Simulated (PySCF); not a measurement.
Positional isomers: azulene boryl. All species are isolated molecules in the gas phase. One relaxed conformer stands for each flexible species; it need not be the lowest. Strings in code marks are SMILES.

The brightest of the four lowest singlets (TDA) from two functionals at the same geometries (PBE0-D3(BJ)/def2-SVP), both in PySCF: PBE-D3(BJ)/def2-TZVP and PBE0-D3(BJ)/def2-TZVP. Excitations are Tamm–Dancoff values on a coarser integration grid. The basis has no diffuse functions, so Rydberg states are missing or too high.

```json
[
 {"species": "`Bc1ccc2cccc-2cc1`", "PBE-D3(BJ)/def2-TZVP (eV)": "3.38", "PBE0-D3(BJ)/def2-TZVP (eV)": "3.60"},
 {"species": "`Bc1cccc2cccc-2c1`", "PBE-D3(BJ)/def2-TZVP (eV)": "3.24", "PBE0-D3(BJ)/def2-TZVP (eV)": "4.95"},
 {"species": "`Bc1ccccc2cccc1-2`", "PBE-D3(BJ)/def2-TZVP (eV)": "3.68", "PBE0-D3(BJ)/def2-TZVP (eV)": "4.27"}
]
```

Over these rows, drawn at random from the members with no instability flagged (it was tested for open shells, ions and some series alone), PBE minus PBE0-D3(BJ): mean -0.84 eV, from -1.71 eV to -0.22 eV.
